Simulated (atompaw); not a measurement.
# Gd: PAW (atompaw) pseudisation with PBE, scalar-relativistic reference atom.

gadolinium, PAW, made with atompaw 4.2.0.5 (PBE, scalar-relativistic). Core [Kr] 4d10 5s2, reference 4f7 5p6 5d2 6s1 6p0. Waves: 6s (bound): rc 2.85 bohr; 6s channel at 1.3 Ry: rc 2.85 bohr; 5p (bound): rc 2.45 bohr; 6p (bound, empty): rc 3.00 bohr; 5d (bound): rc 3.00 bohr; 5d channel at 0.3 Ry: rc 3.00 bohr; 4f (bound): rc 1.60 bohr; 4f channel at 0.2 Ry: rc 1.60 bohr. Local part: troulliermartins scheme with l = 4 at 0 Ry, radius 2.35 bohr. Core correction: smooth core density matched at 2.90 bohr. Augmentation charge: besselshape compensation charge, radius 2.30 bohr; PAW radius 3.00 bohr; waves and projectors: custom rrkj gramschmidtortho.

(1) Does the generator finish with these settings?

Answers

(1) No. atompaw 4.2.0.5 stopped with "atompaw: The overlap operator has at least one negative eigenvalue!": the overlap operator built from these waves and projectors is not positive definite.

Time and hardware: the atompaw run behind this lasted 15 s of wall time on one thread (processor not recorded).
